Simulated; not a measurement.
A geometry optimisation was started from the structure below. SiH(Me)3 (intended: SMILES C[SiH](C)C), torsions set: C2-Si1-C3-H9 = -60 deg, C2-Si1-C4-H12 = 60 deg.

```xyz
14

Si     0.0607     0.2243     0.4637
C     -0.9231     1.3880    -0.6772
C      1.7723    -0.1181    -0.2928
C     -0.8883    -1.4126     0.6701
H      0.2313     0.8612     1.7841
H     -1.0806     0.9480    -1.6584
H     -1.9011     1.6130    -0.2610
H     -0.4042     2.3310    -0.8209
H      1.6867    -0.5863    -1.2690
H      2.3472     0.7963    -0.4196
H      2.3554    -0.7827     0.3379
H     -1.0371    -1.9124    -0.2834
H     -1.8679    -1.2490     1.1093
H     -0.3513    -2.1008     1.3169
```
Charge 0, spin multiplicity 1.

Problem. Where does a relaxation with PBE/def2-TZVP, restricted take it?

Solution. After 5 energy evaluations the energy has fallen by 1.06 kcal/mol and the intended bonds are there. The end point (C3v): minimum. The set torsions now read -61, 61°.

Final geometry:
```xyz
14

Si     0.0560     0.2092     0.4334
C     -0.9187     1.3843    -0.6744
C      1.7645    -0.1205    -0.2950
C     -0.8847    -1.4087     0.6692
H      0.2300     0.8584     1.7785
H     -1.0726     0.9497    -1.6739
H     -1.9084     1.6032    -0.2471
H     -0.3897     2.3404    -0.8015
H      1.6878    -0.5969    -1.2843
H      2.3317     0.8143    -0.4153
H      2.3509    -0.7870     0.3545
H     -1.0366    -1.9220    -0.2926
H     -1.8743    -1.2309     1.1154
H     -0.3361    -2.0935     1.3327
```

Bonds are judged by distance (1.2 times the sum of covalent radii, 1.32 for bridging hydrogen, 1.5 where pieces are held stiffly; atoms across a flat four-ring of two O, N, S or halogen bridges, and doubly bridged s-block atoms, are not joined).
